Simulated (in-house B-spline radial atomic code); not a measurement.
The outermost shell (largest non-relativistic mean radius) with and without relativity; Dirac values are averaged over j. Computed with a radial B-spline atomic code at the basis-set limit: non-relativistic Hartree-Fock and Dirac-Hartree-Fock, averages of the configuration (point nuclei without relativity, finite nuclei with it).

```csv
ion,configuration,outermost shell,radius non-relativistic (bohr),radius Dirac (bohr),radius change (%),level non-relativistic (eV),level Dirac (eV),spin-orbit splitting (eV)
Li+,1s2,1s,0.57237,0.57229,-0.013367,-75.984,-75.991,-
Be+,[He] 2s1,2s,2.28,2.2796,-0.019481,-18.127,-18.13,-
S+,[Ne] 3s2 3p3,3p,1.9033,1.9028,-0.029851,-21.984,-21.971,0.10086
Sr+,[Kr] 5s1,5s,4.1152,4.0538,-1.4926,-10.310,-10.466,-
I+,[Kr] 4d10 5s2 5p4,5p,2.3614,2.3364,-1.0555,-19.461,-19.529,1.2136
Nd+,[Xe] 4f4 6s1,6s,4.4474,4.2524,-4.3836,-9.578,-10.023,-
Sm+,[Xe] 4f6 6s1,6s,4.35,4.1401,-4.8234,-9.788,-10.292,-
Np+,[Rn] 5f4 6d1 7s1,7s,4.5001,3.8993,-13.35,-9.569,-11.254,-
Es+,[Rn] 5f11 7s1,7s,4.4328,3.7483,-15.441,-9.627,-11.468,-
```

Timing: 18 timed runs behind this took 0.02 to 3.4 s of wall time each (median 0.26 s), on one thread (processor not recorded).
